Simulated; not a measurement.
The lawrencium ion Lr64+, 39 electrons, occupied as [Kr] 4d3. All-electron calculation, scalar-relativistic Kohn-Sham, PBE, spin-unpolarised, spherical densities, finite nucleus; Fermi nuclear charge, rms radius 5.95 fm (estimated from 0.836 A^(1/3) + 0.57 fm). Program: a radial shooting solver on a logarithmic mesh with Libxc functionals.

Local quantities along the radius. ELF = 1/(1 + alpha^2) is the electron localisation function; alpha = (tau - tau_W)/tau_unif compares the Pauli kinetic energy density with that of the uniform gas; 4 pi r^2 rho is in e/bohr; r v_xc is r times the local exchange-correlation potential (hartree bohr). tau is taken from the large components.

r (bohr)	ELF	alpha	4 pi r^2 rho	r v_xc
0.0008095	1.000	0.01704	32.21	-0.1768
0.001046	1.000	0.01997	43.16	-0.1971
0.00134	0.999	0.02393	56.44	-0.2213
0.001731	0.999	0.02984	73.00	-0.2515
0.002218	0.999	0.03847	91.45	-0.2854
0.002865	0.997	0.05265	111.9	-0.3245
0.003672	0.994	0.07581	130.9	-0.3649
0.004743	0.986	0.1191	146.7	-0.4068
0.006078	0.962	0.2001	154.8	-0.4443
0.007851	0.879	0.3703	153.5	-0.4763
0.01006	0.675	0.6936	144.5	-0.4991
0.013	0.417	1.182	135.0	-0.5170
0.01665	0.339	1.395	137.4	-0.5478
0.02151	0.478	1.046	159.8	-0.6427
0.02757	0.685	0.6775	191.9	-0.7668
0.03561	0.757	0.5667	207.9	-0.8607
0.04563	0.620	0.7825	188.7	-0.8876
0.05895	0.356	1.344	158.8	-0.8732
0.07554	0.422	1.170	165.0	-0.9752
0.09758	0.705	0.6464	190.2	-1.175
0.126	0.721	0.6219	160.3	-1.199
0.1615	0.341	1.389	94.09	-1.036
0.2086	0.334	1.411	69.07	-1.019
0.2674	0.758	0.5652	62.79	-1.173
0.3454	0.731	0.6067	29.86	-0.9142
0.4426	0.281	1.600	5.799	-0.6379
0.5717	0.010	9.929	0.3422	-0.4148
0.7326	0.000	146.3	0.005706	-0.1227

On this mesh the ELF has minima near r = 0.017, 0.067, 0.18 bohr, which separate the shells, and maxima near 0.036 (0.76), 0.11 (0.76), 0.30 (0.79).

Cost: the run behind this needed 0.13 s (wall time) on one thread of Intel Xeon Platinum 8488C. The host was shared with other jobs.
